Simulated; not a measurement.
Harmonic frequencies (cm⁻¹) at PBE0-D4/def2-TZVP from the program: 95, 130, 175, 356, 429, 493, 605, 671, 781, 784, 869, 931, 1004, 1048, 1055, 1117, 1182, 1226, 1269, 1401, 1481, 1913, 1928, 3142, 3154, 3170, 3233.

**Question.** Which molecule is it?
A. `C=C=CCF`
B. `F[C@H]1C[C@@H]1[AlH2]`
C. `O[Si@@H]1N[C@H](F)O1`
D. `OC[BH][AlH][SH]`

**Answer.** B.

Wall-clock times of runs on species here: PBE0-D4/def2-TZVP vibrational analysis (4 runs), 1.7 to 2.7 min each. They ran on 4 threads of Arm Neoverse V2 or virtual AMD Turin (where recorded). Some shared hosts; development build.
